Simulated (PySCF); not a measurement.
Species: C₅H₇F₂NOSi.
Atom-mapped SMILES: `[N:1]#[C:2][Si@@H:3]1[CH2:4][C@@H:5]([F:6])[O:7][CH2:8][C@H:9]1[F:10]` (hydrogens: H11 on Si3; H12, H13 on C4; H14 on C5; H15, H16 on C8; H17 on C9)

Structure used (PBE0-D3(BJ)/def2-SVP), in Å, numbered top down from 1:
```
atom  x, y, z in Å
N1     3.9516    0.2124   -0.5686
C2     2.8710    0.2478   -0.1493
Si3    1.1253    0.2827    0.4815
C4     0.3482   -1.4215    0.2937
C5    -1.1699   -1.3048    0.3101
F6    -1.5519   -0.9259    1.5784
O7    -1.6806   -0.4196   -0.6176
C8    -1.4350    0.9534   -0.3979
C9     0.0249    1.3298   -0.6547
F10    0.1760    2.6839   -0.4472
H11    1.1562    0.8123    1.8679
H12    0.6588   -1.8406   -0.6765
H13    0.6774   -2.1204    1.0768
H14   -1.6533   -2.2704    0.0921
H15   -1.7240    1.2459    0.6257
H16   -2.0844    1.5014   -1.0956
H17    0.2693    1.1006   -1.7082
```

All values: B3LYP/def2-SVPD (PySCF, non-relativistic), on one gas-phase PBE0-D3(BJ)/def2-SVP geometry that isn't relaxed in the solvent. The solvent is an IEF-PCM continuum (cavity from Bondi-type radii × 1.2), and excitations are vertical TDDFT with non-equilibrium linear response and a frozen core. Specific hydrogen bonds and non-electrostatic terms are outside this model.

Gas-phase singlets (H = HOMO, L = LUMO):

```tsv
state	E (eV)	λ (nm)	f	leading configurations
S1	6.357	195	0.014	H→L 92%
S2	6.648	186	0.007	H→L+1 70%, H-1→L 11%
S3	6.782	183	0.044	H-1→L 53%, H-1→L+1 18%
S4	6.943	179	0.031	H-1→L 26%, H-2→L 23%
S5	7.050	176	0.019	H-1→L+1 44%, H-2→L 20%
```

**Question.** What are the lowest 5 singlets in acetonitrile (ε = 35.69)?

**Answer.** 
```csv
state,E (eV),λ (nm),f,leading configurations,change by rank (eV)
S1,6.150,202,0.020,H→L 95%,-0.207
S2,6.425,193,0.008,"H→L+1 74%, H-1→L 12%",-0.223
S3,6.573,189,0.089,"H-1→L 73%, H-1→L+1 16%",-0.209
S4,6.747,184,0.044,"H-1→L+1 64%, H→L+1 18%",-0.196
S5,7.025,176,0.021,"H-2→L 48%, H-3→L 23%",-0.025
```

**Question.** The ground-state energy changes by -0.384 eV from gas to acetonitrile. By how much does the total energy of gas-phase S1 change?

**Answer.** E(S1) = E(S0) + excitation energy, so it changes by -0.384 − 0.207 = -0.591 eV: it is lowered more than the ground state, which is what a red shift means. This is the vertical state, with the slow part of the continuum still set for S0.

**Question.** How do the frontier levels move from gas to acetonitrile?

**Answer.** 
```json
{"orbital": "LUMO+2", "gas (eV)": "-0.14", "solvent (eV)": "0.28", "change (eV)": "+0.42"}
{"orbital": "LUMO+1", "gas (eV)": "-0.85", "solvent (eV)": "-0.78", "change (eV)": "+0.07"}
{"orbital": "LUMO", "gas (eV)": "-1.17", "solvent (eV)": "-1.06", "change (eV)": "+0.11"}
{"orbital": "HOMO", "gas (eV)": "-8.39", "solvent (eV)": "-8.05", "change (eV)": "+0.34"}
{"orbital": "HOMO-1", "gas (eV)": "-8.79", "solvent (eV)": "-8.42", "change (eV)": "+0.37"}
{"orbital": "HOMO-2", "gas (eV)": "-9.52", "solvent (eV)": "-9.20", "change (eV)": "+0.32"}
{"orbital": "HOMO-3", "gas (eV)": "-9.84", "solvent (eV)": "-9.65", "change (eV)": "+0.19"}
```

The HOMO–LUMO gap goes from 7.23 to 6.99 eV. Rows go by rank; for HOMO-3 and HOMO-2 the atom shares or the degeneracy differ between the runs, so the row needn't follow one orbital.

Time and hardware: of two timed runs behind this (TDDFT B3LYP/def2-SVPD; inputs of 17 atoms), the shorter needed 40 s of wall time and the longer 4.6 min, on one thread of Intel Xeon 6975P-C. The hosts were shared with other jobs.
